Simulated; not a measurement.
U LIX, configuration [Ar] 3d10 4s2 4p4. All-electron calculation, scalar-relativistic Kohn-Sham, SCAN, spin-polarised, spherical densities, finite nucleus; open shells are filled with parallel spins first (spin-orbit coupling, left out, can overturn this in heavy ions); meta-GGA in the generalised Kohn-Sham scheme; Fermi nuclear charge, rms radius 5.8571 fm. Program: a radial shooting solver on a logarithmic mesh with Libxc functionals.

Unscreened Slater integrals over Kohn-Sham orbitals (cm^-1). They are taken over the spin-up orbitals.

F0(4p,4p): 651190
F2(4p,4p): 337060
F0(4p,4s): 664020
G1(4p,4s): 444180
F0(4p,3d): 822080
F2(4p,3d): 243020
G1(4p,3d): 78351
G3(4p,3d): 79989
F0(4s,4s): 678400
F0(4s,3d): 845870
G2(4s,3d): 83741
F0(3d,3d): 1472900
F2(3d,3d): 756070
F4(3d,3d): 487810

Derived for the open shells (J is the average intra-shell exchange parameter used in DFT+U). 4p: J = F2/5 = 67410 cm^-1.

Cost: the run behind this needed 0.23 s of wall time on one thread (processor not recorded).
